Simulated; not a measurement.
C$_{3}$H$_{6}$, charge +1, doublet, at a GFN2-xTB geometry (a state made from the parent by changing its charge; the spin is typed, not shown lowest); the program with CCSD/6-31G.

Starting point, a job that works:

The input:
Input:
```yaml
crystal:
  periodic: [false, false, false]
  atoms:
    - {symbol: C, position_ang: [-1.20737674, 0.05679404, -0.23099301]}
    - {symbol: C, position_ang: [0.08149985, 0.01376709, 0.43060907]}
    - {symbol: C, position_ang: [1.30248053, -0.08335099, -0.14521574]}
    - {symbol: H, position_ang: [-1.90844225, -0.68637557, 0.17911264]}
    - {symbol: H, position_ang: [-1.70998107, 0.99470355, 0.05610396]}
    - {symbol: H, position_ang: [-1.14667474, -0.07339176, -1.30958177]}
    - {symbol: H, position_ang: [0.04418095, 0.06742610, 1.52303029]}
    - {symbol: H, position_ang: [1.50139258, 0.26564072, -1.15435202]}
    - {symbol: H, position_ang: [2.15990263, -0.49126387, 0.37928506]}
basis:
  gaussian:
    orbitals: 6-31G
total_charge: 1
magnetization: {spin_polarized: true, initial_magnetization: 1}
correlation: {method: ccsd}
```

It converges to -116.99243 Eh.

Edit:
```diff
 magnetization: {spin_polarized: true, initial_magnetization: 1}
-correlation: {method: ccsd}
+correlation: {method: ccsd, frozen_orbitals: {"C": 0}}
```

**Question.** What happens when this is run?

**Answer.** frozen_orbitals names only one element. The program stops before any SCF cycle: `Error: "frozen_orbitals" has no count for H`.

Edit:
```diff
 crystal:
-  periodic: [false, false, false]
+  periodic: [true, true, true]
   atoms:
```

**Question.** What happens when this is run?

**Answer.** periodic is set to true, but the molecule's input gives no lattice. The program stops before any SCF cycle: `Error: YAML parse error: error: line 2 column 3: crystal: missing field 'lattice' (a structure is typed as 'lattice' and 'atoms', a molecule's as 'atoms' in Å alone, or read from a run's directory, 'checkpoint')`.

Edit:
```diff
 magnetization: {spin_polarized: true, initial_magnetization: 1}
-correlation: {method: ccsd}
+correlation: {method: "DLPNO-CCSD(T)"}
```

**Question.** Predict the outcome of the edited job.

**Answer.** The method is typed in another program's spelling. The program stops before any SCF cycle: `Error: YAML parse error: error: line 18 column 23: unknown variant 'DLPNO-CCSD(T)', expected one of mp2, rpa, ccsd, ccsd_t, bccd, bccd_t, ccsdt, ccsdt_q, ccsdt_q_b, ccsdtq, fci, sc_nevpt2, fic_nevpt4_sd, fic_mrcisd_q, fic_mrcisd_q_relaxed`.

Edit:
```diff
     orbitals: 6-31G
-total_charge: 1
+total_charge: 1.5
 magnetization: {spin_polarized: true, initial_magnetization: 1}
```

**Question.** What does the program do after this edit?

**Answer.** The charge isn't a whole number. The program stops before any SCF cycle: `Error: invalid value for 'total_charge': a molecule in open space takes a whole number`.
